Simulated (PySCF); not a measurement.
## No⁶¹⁺: ionisation energy

No⁶¹⁺ [Kr] 4d5 (6S) → No⁶²⁺ [Kr] 4d4 (5D), as a difference of total energies. Computed with PySCF 2.14 in an even-tempered Gaussian basis (18 s from 9.5 bohr⁻², ratio 2.5; 14 p from 12 bohr⁻², ratio 2.5; 8 d from 12 bohr⁻², ratio 2.5; 4 f from 54 bohr⁻², ratio 2.7; 3 g from 81 bohr⁻², ratio 2.7), with scalar relativity by spin-free X2C-1e. Correlated levels: outer shells: [Ar] 3d10 frozen; virtual orbitals above 40 to 60 times the deepest correlated orbital energy dropped. The calculations carry no spin-orbit coupling.

```csv
method,ionisation energy (eV)
UHF,4101.6
LDA,4100.5
PBE,4100.7
PBE0,4101.4
r2SCAN,4102.4
MP2 (outer shells),4101.5
SCS-MP2 (outer shells),4101.2
```

Spin-orbit coupling is strong in these open shells (close to jj coupling). The scalar numbers leave it out and a first-order estimate fails, so it can dominate the gap to the real levels.

Breit and QED terms and the two-electron picture change are absent.

For comparison: 4045 ± 12 eV (theoretical estimate listed by NIST; NIST Atomic Spectra Database, ionization energies).
